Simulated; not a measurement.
A geometry optimisation was started from the structure below. Sb2Cl4, start arrangement: two intended bridges, folded.

```xyz
6

Sb    -0.2669    -0.3499    -1.4460
Sb    -0.2669    -0.3499     1.4460
Cl    -0.2669    -0.3499    -3.8560
Cl    -0.2669    -0.3499     3.8560
Cl     1.8973    -0.3499     0.0000
Cl    -0.8296     1.7494     0.0000
```
Charge 0, spin multiplicity 1.

Question: Does this structure survive relaxation with B3LYP (VWN5)-D3(BJ)/def2-TZVP with def2 ECPs, restricted, and what comes out?

Answer: After 23 energy evaluations the energy has fallen by 63.2 kcal/mol and the molecule has changed shape but is still doubly bridged, with 6 bonds (2 Cl with 1 neighbour, 2 Cl with 2 neighbours, 2 Sb with 3 neighbours). Against the start: the same six Sb–Cl bonds remain and the folded ring becomes nearly flat; Sb1–Sb2 shortens (2.89 → 2.73 Å) but is not counted as a bond across that ring. The end point (C2v): first-order saddle, 143i cm⁻¹. The lowest imaginary mode moves mainly Cl6, Cl5, Sb1, Sb2. The symmetry of the start probably held the run here.
Pushed off the saddle, the structure relaxes by a further 23.3 kcal/mol and now the atoms rearrange to an unbridged, non-planar molecule with 5 bonds (4 Cl with 1 neighbour, 2 Sb with 3 neighbours), SMILES [Cl][Sb]([Cl])[Sb]([Cl])[Cl]. No longer counted as bonds: Sb1–Cl5 (2.80 → 3.77 Å), Sb2–Cl6 (2.80 → 3.77 Å). Newly counted as bonds: Sb1–Sb2 (2.73 → 2.88 Å). The end point (C2h): minimum.

Final geometry:
```xyz
6

Sb    -0.1627     0.1242    -1.4272
Sb     0.1623    -0.1247     1.4272
Cl    -2.4864    -0.3657    -1.2516
Cl     0.2981    -2.4956     1.2512
Cl     2.4859     0.3665     1.2516
Cl    -0.2971     2.4952    -1.2513
```

Spin–orbit coupling is left out, which matters for heavy atoms. Bonds are judged by distance (1.2 times the sum of covalent radii, 1.32 for bridging hydrogen, 1.5 where pieces are held stiffly; atoms across a flat four-ring of two O, N, S or halogen bridges, and doubly bridged s-block atoms, are not joined).
